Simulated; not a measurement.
Values are calculated unless marked as measured or tabulated.
Dispersion coefficients C6 (hartree bohr^6) between ground-configuration atoms and ions, from the Casimir-Polder integral (3/pi) of alpha_A(iw) alpha_B(iw). Code: a radial shooting solver on a logarithmic mesh with Libxc functionals. Model: scalar-relativistic Kohn-Sham, LB94 model potential, spin-polarised, spherical densities, finite nucleus; open shells are filled with parallel spins first (spin-orbit coupling, left out, can overturn this in heavy ions); Fermi nuclear charge, rms radius of each element as measured or else 0.836 A^(1/3) + 0.57 fm. Response by self-consistent Sternheimer equations with the Hartree and adiabatic LDA kernel, the relativistic mass of each level held fixed and spin-orbit coupling left out. For heavy and open-shell atoms this level of theory can miss by tens of per cent.

| C6 | Ga2+ | Md | Sr | Rn2+ | Ba3+ | Th | Gd | Bh+ |
|---|---|---|---|---|---|---|---|---|
| Ga2+ | 23.07 |  |  |  |  |  |  |  |
| Md | 136.5 | 918.1 |  |  |  |  |  |  |
| Sr | 178.5 | 1313 | 1992 |  |  |  |  |  |
| Rn2+ | 53.51 | 300.9 | 378.6 | 127.2 |  |  |  |  |
| Ba3+ | 33.49 | 181.3 | 221.9 | 80.78 | 52.02 |  |  |  |
| Th | 197.8 | 1360 | 1971 | 432.4 | 258.3 | 2023 |  |  |
| Gd | 167.4 | 1179 | 1737 | 362.0 | 214.9 | 1759 | 1537 |  |
| Bh+ | 82.28 | 488.6 | 639.5 | 191.2 | 119.4 | 709.3 | 600.0 | 294.5 |

Static polarisabilities (bohr^3): Ga2+ ([Ar] 3d10 4s1) 7.886, Md ([Rn] 5f13 7s2) 76.09, Sr ([Kr] 5s2) 142.4, Rn2+ ([Hg] 6p4) 15.00, Ba3+ ([Kr] 4d10 5s2 5p5) 8.273, Th ([Rn] 6d2 7s2) 119.6, Gd ([Xe] 4f7 5d1 6s2) 111.5, Bh+ ([Rn] 5f14 6d4 7s2) 28.06. The combination rule 2 Ca Cb / ((alpha_b/alpha_a) Ca + (alpha_a/alpha_b) Cb) gives 174.4 for Ga2+-Sr, against 178.5 from the integral.

Time and hardware: 8 timed runs behind this needed 1 to 3.8 s of wall time each (median 2.1 s), on one thread (processor not recorded).
